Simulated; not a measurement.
Pt4+, configuration [Xe] 4f14 5d5.5 6s0.5 (fractional occupations, a model configuration).

Calculated with a radial shooting solver on a logarithmic mesh with Libxc functionals: non-relativistic Kohn-Sham, SCAN, spin-polarised, spherical densities, point nucleus; open shells are filled with parallel spins first (spin-orbit coupling, left out, can overturn this in heavy ions); meta-GGA in the generalised Kohn-Sham scheme; relativity is left out, which matters for an element this heavy.

Energy parts (eV):
part                       energy
total                  -471630.03
kinetic                 471517.96
electron-nucleus      -1119379.77
Hartree                 185332.30
exchange-correlation     -9100.52

Orbitals (lengths in bohr, moments of r in powers of bohr; r(90%) holds 90 % of the orbital's charge):
[
 {"orbital": "1s up", "occ.": "1", "eigenvalue (eV)": "-71292.47", "r(90%)": "0.0345", "<r^2>": "0.0005036"},
 {"orbital": "1s down", "occ.": "1", "eigenvalue (eV)": "-71292.43", "r(90%)": "0.0345", "<r^2>": "0.0005036"},
 {"orbital": "2s up", "occ.": "1", "eigenvalue (eV)": "-11930.00", "r(90%)": "0.125", "<r^2>": "0.007837"},
 {"orbital": "2s down", "occ.": "1", "eigenvalue (eV)": "-11929.78", "r(90%)": "0.125", "<r^2>": "0.007837"},
 {"orbital": "2p up", "occ.": "3", "eigenvalue (eV)": "-11460.29", "r(90%)": "0.112", "<r^2>": "0.005788"},
 {"orbital": "2p down", "occ.": "3", "eigenvalue (eV)": "-11460.02", "r(90%)": "0.112", "<r^2>": "0.005788"},
 {"orbital": "3s up", "occ.": "1", "eigenvalue (eV)": "-2831.640", "r(90%)": "0.301", "<r^2>": "0.04859"},
 {"orbital": "3s down", "occ.": "1", "eigenvalue (eV)": "-2831.504", "r(90%)": "0.301", "<r^2>": "0.04858"},
 {"orbital": "3p up", "occ.": "3", "eigenvalue (eV)": "-2609.332", "r(90%)": "0.293", "<r^2>": "0.04484"},
 {"orbital": "3p down", "occ.": "3", "eigenvalue (eV)": "-2609.186", "r(90%)": "0.293", "<r^2>": "0.04484"},
 {"orbital": "3d up", "occ.": "5", "eigenvalue (eV)": "-2196.211", "r(90%)": "0.266", "<r^2>": "0.03469"},
 {"orbital": "3d down", "occ.": "5", "eigenvalue (eV)": "-2195.966", "r(90%)": "0.266", "<r^2>": "0.03469"},
 {"orbital": "4s up", "occ.": "1", "eigenvalue (eV)": "-640.4609", "r(90%)": "0.651", "<r^2>": "0.2337"},
 {"orbital": "4s down", "occ.": "1", "eigenvalue (eV)": "-640.0740", "r(90%)": "0.651", "<r^2>": "0.2337"},
 {"orbital": "4p up", "occ.": "3", "eigenvalue (eV)": "-544.4885", "r(90%)": "0.667", "<r^2>": "0.2407"},
 {"orbital": "4p down", "occ.": "3", "eigenvalue (eV)": "-544.0571", "r(90%)": "0.666", "<r^2>": "0.2407"},
 {"orbital": "4d up", "occ.": "5", "eigenvalue (eV)": "-369.4474", "r(90%)": "0.701", "<r^2>": "0.2558"},
 {"orbital": "4d down", "occ.": "5", "eigenvalue (eV)": "-368.8984", "r(90%)": "0.701", "<r^2>": "0.2555"},
 {"orbital": "4f up", "occ.": "7", "eigenvalue (eV)": "-137.7136", "r(90%)": "0.808", "<r^2>": "0.3066"},
 {"orbital": "4f down", "occ.": "7", "eigenvalue (eV)": "-136.9355", "r(90%)": "0.802", "<r^2>": "0.3029"},
 {"orbital": "5s up", "occ.": "1", "eigenvalue (eV)": "-137.0479", "r(90%)": "1.48", "<r^2>": "1.215"},
 {"orbital": "5s down", "occ.": "1", "eigenvalue (eV)": "-132.7920", "r(90%)": "1.47", "<r^2>": "1.198"},
 {"orbital": "5p up", "occ.": "3", "eigenvalue (eV)": "-106.5926", "r(90%)": "1.62", "<r^2>": "1.420"},
 {"orbital": "5p down", "occ.": "3", "eigenvalue (eV)": "-102.0238", "r(90%)": "1.61", "<r^2>": "1.401"},
 {"orbital": "5d up", "occ.": "5", "eigenvalue (eV)": "-58.0069", "r(90%)": "2.07", "<r^2>": "2.214"},
 {"orbital": "5d down", "occ.": "0.5", "eigenvalue (eV)": "-52.9621", "r(90%)": "2.08", "<r^2>": "2.218"},
 {"orbital": "6s up", "occ.": "0.5", "eigenvalue (eV)": "-40.9421", "r(90%)": "3.31", "<r^2>": "6.129"}
]

The highest occupied level is 6s up at -40.942 eV. The electron density at the nucleus is 3.404e+05 e/bohr^3. Spin moment in Bohr magnetons: 5. The spin density at the nucleus is 13.12 e/bohr^3 (1s -0.11, 2s 0.21, 3s -0.44, 4s 1.20, 5s -4.61, 6s 16.87). The density falls to 0.001 e/bohr^3 at r = 3.34 bohr. Summed over all electrons, <r^2> = 35.62 bohr^2, which gives a Langevin (diamagnetic) susceptibility term of -28.2 x 10^-6 cm^3/mol.

Empty levels of this run are not shown, since the potential may be unsettled where no density lies.

The run behind this took 0.33 s of wall time on one thread of Arm Neoverse N1. The host was shared with other jobs.
